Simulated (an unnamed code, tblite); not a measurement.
Removing and adding an electron: Fe(mmp)2 (C₁₀H₂₂FeO₄). Charge 0, multiplicity 5. Geometry: r2SCAN-D4/def2-SVP. The unnamed code, gas phase; energy differences of separate SCF runs; the oxidised species was run as a sextet alone; the reduced species was run as a quartet alone.

```xyz
37

Fe    0.3372    0.1561    0.3472
O     0.0254   -1.4188    1.2760
C    -1.0701   -1.4893    2.1399
C    -0.6709   -0.9674    3.5279
C    -1.5659   -2.9341    2.2261
C    -2.1990   -0.6100    1.5578
O    -1.5959    0.6305    1.1818
C    -2.4424    1.5589    0.5251
H     0.2076   -1.5280    3.8812
H    -0.3945    0.0972    3.4642
H    -1.4832   -1.0751    4.2662
H    -0.7756   -3.5628    2.6640
H    -1.7802   -3.3144    1.2150
H    -2.4732   -3.0295    2.8460
H    -3.0133   -0.4228    2.2843
H    -2.6256   -1.0895    0.6536
H    -1.7913    2.3635    0.1573
H    -3.1994    1.9560    1.2243
H    -2.9531    1.0847   -0.3334
O     0.5740    1.6964   -0.6587
C     1.4597    1.6698   -1.7386
C     2.8805    1.9913   -1.2525
C     1.0091    2.6761   -2.7992
C     1.4275    0.2525   -2.3523
O     1.5196   -0.6659   -1.2605
C     1.4056   -2.0394   -1.5929
H     2.8658    2.9521   -0.7163
H     3.2233    1.2134   -0.5516
H     3.6032    2.0577   -2.0832
H     1.0538    3.6918   -2.3772
H    -0.0353    2.4733   -3.0841
H     1.6410    2.6441   -3.7027
H     2.2598    0.0737   -3.0602
H     0.4653    0.0885   -2.8783
H     1.3217   -2.5812   -0.6411
H     2.2917   -2.3766   -2.1591
H     0.4969   -2.2227   -2.1958
```

The xTB rows come from tblite. LC-ωPBE has ω = 0.4 bohr⁻¹. HSE06 is defined as in plane-wave codes, on full-range PBE exchange. Single mean-field runs in def2-TZVP are fitted with def2-universal-jkfit.

| level | −HOMO (eV) | vertical IE (eV) | −LUMO (eV) | vertical EA (eV) | HOMO–LUMO gap (eV) | IE − EA (eV) | remarks |
| --- | --- | --- | --- | --- | --- | --- | --- |
| BLYP-D4/def2-TZVP | 3.32 | 6.50 | 2.51 | -0.21 | 0.81 | 6.71 | HOMO above zero (-1 quartet) |
| r2SCAN-D4/def2-TZVP | 3.68 | 6.52 | 2.05 | -0.56 | 1.63 | 7.09 | HOMO above zero (-1 quartet) |
| PBE0-D4/def2-TZVP | 5.47 | 6.94 | 0.35 | -0.79 | 5.13 | 7.73 | HOMO above zero (-1 quartet), spin-contaminated (⟨S²⟩ 3.90) (-1 quartet) |
| HSE06-D4/def2-TZVP | 5.05 | 6.91 | 0.74 | -0.80 | 4.31 | 7.71 | HOMO above zero (-1 quartet), spin-contaminated (⟨S²⟩ 3.91) (-1 quartet) |

Problem. Estimate the rows for GFN1-xTB, GFN2-xTB, PBE-D4/def2-TZVP, LC-ωPBE/def2-TZVP.

Solution. 
| level | −HOMO (eV) | vertical IE (eV) | −LUMO (eV) | vertical EA (eV) | HOMO–LUMO gap (eV) | IE − EA (eV) | remarks |
| --- | --- | --- | --- | --- | --- | --- | --- |
| GFN1-xTB | – | 13.61 | – | 7.27 | – | 6.35 | – |
| GFN2-xTB | – | 11.14 | – | 4.23 | – | 6.91 | – |
| PBE-D4/def2-TZVP | 3.38 | 6.49 | 2.56 | -0.20 | 0.82 | 6.68 | HOMO above zero (-1 quartet) |
| LC-ωPBE/def2-TZVP | 8.41 | 7.32 | -1.99 | -0.83 | 10.40 | 8.14 | – |

   A HOMO above zero means that the electron is unbound at that level or that self-interaction error raises the level; the energy of removing that electron tells which. HOMO and LUMO are the levels of the spin that leaves or enters (xTB has no such levels and no spin-polarisation term). Other spin states of the ions may lie lower, which would lower the ionisation energy or raise the affinity. Raw xTB energy differences between charge states are shifted by several eV; the methods need an empirical correction for them. Sets without diffuse functions give affinities that are too small. A negative affinity means that the extra electron isn't bound; its size then hangs on the basis.

Cost (inputs of 37 atoms; wall time, on AMD EPYC 7R13): PBE-D4/def2-TZVP single point in the unnamed code (3 runs), 9 to 17 s each on one NVIDIA H100 GPU, with 2 threads; BLYP-D4/def2-TZVP single point in the unnamed code (3 runs), 14 to 17 s each on one NVIDIA H100 GPU, with 2 threads; LC-wPBE/def2-TZVP single point in the unnamed code (3 runs), 16 to 20 s each on one NVIDIA H100 GPU, with 2 threads; r2SCAN-D4/def2-TZVP single point in the unnamed code (3 runs), 15 to 20 s each on one NVIDIA H100 GPU, with 2 threads; PBE0-D4/def2-TZVP single point in the unnamed code (3 runs), 13 to 27 s each on one NVIDIA H100 GPU, with 2 threads. The times give a sense of scale, and aren't a controlled comparison. The hosts and some GPUs were shared, and the unnamed code was a development build.
